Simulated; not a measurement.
Values are calculated unless marked as measured or tabulated.
Ts, 117 electrons, occupied as [Rn] 5f13 6d10 7s2 7p6 (a chosen configuration; the ground configuration is not known). Level of theory: scalar-relativistic Kohn-Sham, PBE, spin-polarised, spherical densities, point nucleus; open shells are filled with parallel spins first (spin-orbit coupling, left out, can overturn this in heavy ions) (a radial shooting solver on a logarithmic mesh with Libxc functionals).

Unscreened Slater integrals over Kohn-Sham orbitals (hartree). They are taken over the spin-up orbitals.

\begin{tabular}{lr}
integral & value \\ \hline
F0(7p,7p) & 0.33293 \\
F2(7p,7p) & 0.18025 \\
F0(7p,7s) & 0.38719 \\
G1(7p,7s) & 0.17847 \\
F0(7p,6d) & 0.40881 \\
F2(7p,6d) & 0.13892 \\
G1(7p,6d) & 0.052205 \\
G3(7p,6d) & 0.044218 \\
F0(7s,7s) & 0.50073 \\
F0(7s,6d) & 0.56382 \\
G2(7s,6d) & 0.18558 \\
F0(6d,6d) & 0.68801 \\
F2(6d,6d) & 0.37186 \\
F4(6d,6d) & 0.25355 \\
\end{tabular}

The run behind this took 0.4 s (wall time) on one thread (processor not recorded).
